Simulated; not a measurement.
Program: an electronic-structure code.

The input (input.yaml):

```yaml
crystal:
  periodic: [false, false, false]
  atoms:
    - { symbol: B, position_ang: [-0.15282, -0.261722, -0.327029] }
    - { symbol: O, position_ang: [-0.197954, 0.112628, 0.989852] }
    - { symbol: H, position_ang: [-1.050814, 0.085342, 1.391374] }
    - { symbol: C, position_ang: [1.266575, -0.241398, -1.035493] }
    - { symbol: H, position_ang: [1.959778, -0.89739, -0.500917] }
    - { symbol: H, position_ang: [1.241373, -0.552981, -2.082059] }
    - { symbol: H, position_ang: [1.691797, 0.765415, -0.989912] }
    - { symbol: "N", position_ang: [-1.324203, -0.644952, -1.017056] }
    - { symbol: H, position_ang: [-2.23677, -0.66851, -0.611314] }
    - { symbol: H, position_ang: [-1.311486, -0.920703, -1.975717] }
    - { symbol: H, position_ang: [0.443914, 3.065297, 2.801255] }
    - { symbol: H, position_ang: [0.442512, 2.439673, 2.391815] }
basis:
  gaussian: { orbitals: def2-SVP }
hamiltonian:
  xc: hf
neb:
  order_check: false
  images: 5
  f_tol: 0.05
  max_iterations: 8
  max_displacement: 0.02
  optimiser: lbfgs
  final_atoms:
    - { symbol: B, position_ang: [-0.03321286, 0.59945573, -0.77600599] }
    - { symbol: O, position_ang: [-0.14298837, 0.33912247, 2.46935821] }
    - { symbol: H, position_ang: [-0.71274818, 0.02942791, 1.78004229] }
    - { symbol: C, position_ang: [1.3754709, -0.09044015, -0.9781463] }
    - { symbol: H, position_ang: [1.31864893, -1.16536307, -1.16675056] }
    - { symbol: H, position_ang: [1.91745902, 0.37546558, -1.80606085] }
    - { symbol: H, position_ang: [1.98391296, 0.06125165, -0.08152586] }
    - { symbol: "N", position_ang: [-1.2268988, -0.12989643, -0.69979652] }
    - { symbol: H, position_ang: [-1.26742956, -1.12030105, -0.83190098] }
    - { symbol: H, position_ang: [-2.12575526, 0.30175709, -0.63861044] }
    - { symbol: H, position_ang: [-0.11766, 1.7984434, -0.65860167] }
    - { symbol: H, position_ang: [-0.19689678, 1.28177588, 2.42279767] }
  initial_path:
    images:
      - { positions_ang: [[-0.15282, -0.261722, -0.327029], [-0.197954, 0.112628, 0.989852], [-1.050814, 0.085342, 1.391374], [1.266575, -0.241398, -1.035493], [1.959778, -0.89739, -0.500917], [1.241373, -0.552981, -2.082059], [1.691797, 0.765415, -0.989912], [-1.324203, -0.644952, -1.017056], [-2.23677, -0.66851, -0.611314], [-1.311486, -0.920703, -1.975717], [0.443914, 3.065297, 2.801255], [0.442512, 2.439673, 2.391815]] }
      - { positions_ang: [[-0.09859628, -0.16916841, -0.20618049], [-0.14187746, 0.19638116, 1.24667645], [-1.00982152, 0.08928121, 1.64008386], [1.31456307, -0.1788276, -0.93520251], [1.90875762, -0.96147514, -0.56401737], [1.24941476, -0.28822867, -1.98630422], [1.83872829, 0.72322411, -0.74456959], [-1.32020598, -0.50431585, -0.92384401], [-2.135321, -0.7939649, -0.56929251], [-1.40637779, -0.46868468, -1.82320459], [0.28937626, 2.54175288, 1.93947594], [0.28326203, 2.09472488, 1.96117804]] }
      - { positions_ang: [[-0.04437256, -0.07661482, -0.08533199], [-0.08580092, 0.28013432, 1.50350089], [-0.96882903, 0.09322042, 1.88879372], [1.36255114, -0.1162572, -0.83491201], [1.85773724, -1.02556027, -0.62711773], [1.25745652, -0.02347635, -1.89054944], [1.98565959, 0.68103322, -0.49922719], [-1.31620896, -0.3636797, -0.83063202], [-2.033872, -0.91941979, -0.52727102], [-1.50126959, -0.01666636, -1.67069219], [0.13483851, 2.01820876, 1.07769689], [0.12401206, 1.74977677, 1.53054109]] }
      - { positions_ang: [[0.00985115, 0.01593878, 0.03551652], [-0.02972439, 0.36388748, 1.76032534], [-0.92783655, 0.09715963, 2.13750357], [1.41053921, -0.0536868, -0.73462152], [1.80671687, -1.08964541, -0.6902181], [1.26549827, 0.24127598, -1.79479466], [2.13259088, 0.63884232, -0.25388478], [-1.31221194, -0.22304355, -0.73742002], [-1.932423, -1.04487469, -0.48524953], [-1.59616138, 0.43535196, -1.51817978], [-0.01969923, 1.49466464, 0.21591783], [-0.03523791, 1.40482865, 1.09990413]] }
      - { positions_ang: [[-0.00450352, 0.21044443, -0.23499098], [-0.06747905, 0.35563248, 1.99666963], [-0.85614042, 0.07458239, 2.01834981], [1.39884977, -0.06593792, -0.81579645], [1.64402755, -1.11488463, -0.84906225], [1.48281852, 0.28600585, -1.79855006], [2.08303157, 0.4463121, -0.19643181], [-1.28377423, -0.19199451, -0.72487886], [-1.71075852, -1.07001681, -0.60080001], [-1.77269267, 0.39082034, -1.22499], [-0.05235282, 1.59592423, -0.07558867], [-0.0891242, 1.36381106, 1.54086864]] }
      - { positions_ang: [[-0.01885819, 0.40495008, -0.50549849], [-0.10523371, 0.34737748, 2.23301392], [-0.7844443, 0.05200515, 1.89919605], [1.38716033, -0.07818903, -0.89697138], [1.48133824, -1.14012385, -1.0079064], [1.70013877, 0.33073571, -1.80230545], [2.03347227, 0.25378187, -0.13897883], [-1.25533651, -0.16094547, -0.71233769], [-1.48909404, -1.09515893, -0.7163505], [-1.94922397, 0.34628872, -0.93180022], [-0.08500641, 1.69718381, -0.36709517], [-0.14301049, 1.32279347, 1.98183316]] }
      - { positions_ang: [[-0.03321286, 0.59945573, -0.77600599], [-0.14298837, 0.33912247, 2.46935821], [-0.71274818, 0.02942791, 1.78004229], [1.3754709, -0.09044015, -0.9781463], [1.31864893, -1.16536307, -1.16675056], [1.91745902, 0.37546558, -1.80606085], [1.98391296, 0.06125165, -0.08152586], [-1.2268988, -0.12989643, -0.69979652], [-1.26742956, -1.12030105, -0.83190098], [-2.12575526, 0.30175709, -0.63861044], [-0.11766, 1.7984434, -0.65860167], [-0.19689678, 1.28177588, 2.42279767]] }
  n_images: 5
```

Command:

```bash
$ dft run input.yaml --threads 2 --pin off --max-ram 3072MiB --backend cpu --events-out ev --progress --plain --runs-dir out
```

**Question.** Does this input run?

**Answer.** The program refused the input.

```
Error: YAML parse error: error: line 49 column 3: unknown field `n_images`, expected one of images, spring, climbing, order_check, relax_end_points, f_tol, exx_force_gate, max_iterations, max_displacement, density_extrapolation, optimiser, initial_path, freeze_fraction, magnetization_jump, magnetization_bend, levels_near_fermi, parallel_images, constraints, final_atoms
  --> <input>:49:3
   |
47 |       - { positions_ang: [[-0.01885819, 0.40495008, -0.50549849], […
48 |       - { positions_ang: [[-0.03321286, 0.59945573, -0.77600599], […
49 |   n_images: 5
   |   ^ unknown field `n_images`, expected one of images, spring, climbing, order_check, relax_end_points, f_tol, exx_force_gate, max_iterations, max_displacement, density_extrapolation, optimiser, initial_path, freeze_fraction, magnetization_jump, magnetization_bend, levels_near_fermi, parallel_images, constraints, final_atoms
```

Time and hardware: the run behind this (12 atoms in its input) lasted 0.02 s of wall time on 2 threads of Intel Xeon Platinum 8488C (Sapphire Rapids). The host was shared, and the program was a development build.
